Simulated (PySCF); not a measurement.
C₃H₄O₃, SMILES O=C1OCCO1. Heavy atoms are numbered as in [O:1]=[C:2]1[O:3][CH2:4][CH2:5][O:6]1. Hydrogens are named by the atom that carries them.

Geometry: B3LYP-D3(BJ)/def2-SVP. Other conformers were not sampled.

These are PBE/def2-TZVP in PySCF values and carry that method's errors.

ESP charges are fitted to the potential on shells at 1.4 to 2.0 van der Waals radii. Atomic charges (e), one atom of each kind:

| atom | meta-Löwdin | Mulliken | ESP fit | IAO | Löwdin |
|---|---|---|---|---|---|
| O1 | -0.41 | -0.23 | -0.52 | -0.42 | 0.15 |
| C2 | 0.60 | 0.24 | 0.82 | 0.62 | -0.64 |
| O3 | -0.32 | -0.18 | -0.35 | -0.33 | 0.28 |
| C4 (CH2) | -0.03 | -0.06 | 0.01 | -0.09 | -0.29 |
| H on C4 | 0.13 | 0.12 | 0.09 | 0.17 | 0.13 |

### Question
Give the Mayer and Wiberg (Löwdin basis) orders of the bonds. (An estimate is asked for; the answer gives what the named calculation found.)

### Answer

| bond | Mayer | Wiberg |
|---|---|---|
| O1–C2 | 2.19 | 2.77 |
| C2–O3 | 1.16 | 1.61 |
| O3–C4 | 0.99 | 1.40 |
| C4–C5 | 1.02 | 1.22 |
| C2–O6 | 1.16 | 1.61 |
| C5–O6 | 0.99 | 1.40 |
